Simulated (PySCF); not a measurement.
Caution: the highest occupied level lies above zero, a sign of self-interaction error and of too few diffuse functions. This singlet lies 0.59 eV below the relaxed triplet at the level composite: frozen-core CCSD(T) with HF/aug-cc-pVQZ and the correlation energy extrapolated as X^-3 from aug-cc-pVTZ and aug-cc-pVQZ, plus CCSDT(Q) minus CCSD(T) in aug-cc-pVDZ.

B3LYP has the VWN-RPA correlation part, as in Gaussian. 

Cartesian coordinates (Å):
SMILES: [AlH2-]
```xyz
3

Al    -0.0023     0.7756     0.0000
H     -1.2345    -0.3913     0.0000
H      1.2367    -0.3843     0.0000
```
Charge -1, spin multiplicity 1.

Q: Predict the HOMO and total energy from B3LYP-D3(BJ)/def2-TZVPD in PySCF.

A: 
- HOMO = 0.71 eV
- total energy = -243.6296 Ha
